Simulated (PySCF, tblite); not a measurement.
Isomers of C4H9FO2Si. All values are computed: GFN2-xTB (tblite) harmonic vibrations without scaling, gas phase. Errors from tens to a few hundred cm⁻¹ against measured bands are possible. Modes of hydrogen on silicon can be 10 to 20 % off. One conformer each.

Electronic energies: PBE0/pcSseg-1 single points on the GFN2-xTB geometries (PySCF, gas phase).

```json
{"SMILES": "FC[SiH]1OCCCO1", "electronic energy, lowest = 0 (kJ/mol)": "22.3"}
{"SMILES": "CCCOC(=O)[SiH2]F", "electronic energy, lowest = 0 (kJ/mol)": "16.5"}
{"SMILES": "CC(C)OC(=O)[SiH2]F", "electronic energy, lowest = 0 (kJ/mol)": "0.0"}
{"SMILES": "CO[C@@H]1C[C@H](F)[SiH2]O1", "electronic energy, lowest = 0 (kJ/mol)": "144.7"}
{"SMILES": "OCC[SiH2]O/C=C\\F", "electronic energy, lowest = 0 (kJ/mol)": "210.1"}
{"SMILES": "COC[SiH2]O/C=C\\F", "electronic energy, lowest = 0 (kJ/mol)": "265.5"}
```

How do GFN2-xTB zero-point energies change the relative energies?

| SMILES | ZPE (kJ/mol) | of it from modes above 1550 cm⁻¹ | electronic (kJ/mol) | with ZPE, lowest = 0 (kJ/mol) | lowest mode (cm⁻¹) | rings |
| --- | --- | --- | --- | --- | --- | --- |
| CC(C)OC(=O)[SiH2]F | 327.5 | 165.3 | 0.0 | 0.0 | 17 | 0 |
| CCCOC(=O)[SiH2]F | 329.5 | 164.6 | 16.5 | 18.5 | 15 | 0 |
| FC[SiH]1OCCCO1 | 341.7 | 155.2 | 22.3 | 36.5 | 19 | 1 |
| CO[C@@H]1C[C@H](F)[SiH2]O1 | 331.9 | 151.8 | 144.7 | 149.1 | 67 | 1 |
| OCC[SiH2]O/C=C\F | 325.0 | 165.9 | 210.1 | 207.6 | 13 | 0 |
| COC[SiH2]O/C=C\F | 322.8 | 161.9 | 265.5 | 260.8 | 43 | 0 |

The zero-point energies span 18.9 kJ/mol, from `COC[SiH2]O/C=C\F` to `FC[SiH]1OCCCO1`. The order is unchanged.

And how do the electronic energies of GFN2-xTB itself compare?

`CC(C)OC(=O)[SiH2]F` 56.7; `CCCOC(=O)[SiH2]F` 69.4; `FC[SiH]1OCCCO1` 0.0; `CO[C@@H]1C[C@H](F)[SiH2]O1` 112.3; `OCC[SiH2]O/C=C\F` 225.8; `COC[SiH2]O/C=C\F` 231.9 kJ/mol, lowest = 0. Against the energies above, taken from the same isomer `CC(C)OC(=O)[SiH2]F`, the largest difference is 90.3 kJ/mol.

Wall-clock times with 17 atoms in the input, where recorded: PBE0/pcSseg-1 NMR shielding in PySCF (6 runs), 31 s to 1.9 min each. They ran on one thread of various Arm Neoverse and Intel Xeon processors (where recorded). Each time covers all that its run computed. Some hosts were shared with other jobs.
